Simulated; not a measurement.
Reactions of BH3SZn (`B[S][ZnH]`).

Calculated with an electronic-structure code (gas phase, PBE0-D4/def2-TZVP geometries, no zero-point term in ΔE). CBS: MP2 limit from def2 TZ/QZ plus the TZ coupled-cluster correction, frozen cores. This one scheme is used for every species. For Ga, Ge outer-core shells are correlated without core-valence functions, which leaves a few kJ/mol of doubt a bond. Scalar relativity is left out up to krypton. One conformer a species, not always the lowest.

Order these by ΔE at CCSD(T)/CBS, lowest first. (Best estimate.)
A. `B[S][ZnH]` + `[F][GaH2]` → `[F][GaH][ZnH]` + `BS`
B. `B[S][ZnH]` + `[OH][GeH3]` → `[ZnH][O][GeH3]` + `BS`
C. `B[S][ZnH]` + `N=CO` → `O/C=[N]/[ZnH]` + `BS`
D. `B[S][ZnH]` + `CNC` → `C[N](C)[ZnH]` + `BS`

B (+7.0 kcal/mol), A (+11.2 kcal/mol), C (+16.2 kcal/mol), D (+20.2 kcal/mol).

Largest T1 diagnostic: 0.017, for `B[S][ZnH]`.

Wall-clock times of runs on species here: PBE0-D4/def2-TZVP vibrational analysis (10 runs), 8 s to 2 min each. They ran on 2 to 4 threads of various AMD EPYC, Arm Neoverse and Intel Xeon processors (where recorded). Some shared hosts; development build.
